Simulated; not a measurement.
The numbers below are computed, except where a source is named.
Problem. The mean radii <r> (bohr) of the occupied orbitals of an atom or ion are listed with their occupations. Level of theory: Dirac Kohn-Sham, XLYP, spin-unpolarised, spherical densities, finite nucleus; Fermi nuclear charge, rms radius of each element as measured or else 0.836 A^(1/3) + 0.57 fm (a radial shooting solver on a logarithmic mesh with Libxc functionals).

| orbital | occ. | <r> |
|---|---|---|
| 1s1/2 | 2 | 0.01388 |
| 2s1/2 | 2 | 0.05737 |
| 2p1/2 | 2 | 0.04648 |
| 2p3/2 | 4 | 0.05651 |
| 3s1/2 | 2 | 0.1468 |
| 3p1/2 | 2 | 0.1377 |
| 3p3/2 | 4 | 0.1545 |
| 3d3/2 | 4 | 0.1328 |
| 3d5/2 | 6 | 0.1378 |
| 4s1/2 | 2 | 0.2895 |

Name the element and its charge. Open shells, if any, are shared by 2j + 1.

Solution. Z = 91, protactinium, charge +61: Pa61+ in [Ar] 3d10 4s2. The 1s radius gives Z: for a bare nucleus <r> = (2 gamma + 1)/(2Z) with gamma = sqrt(1 - (Z/c)^2), 0.01371 bohr for Z = 91, and screening makes it slightly larger (0.01388 here). The occupations add up to 30, and the charge is Z minus that.

The calculation behind this took 0.07 s (wall time) on one thread (processor not recorded).
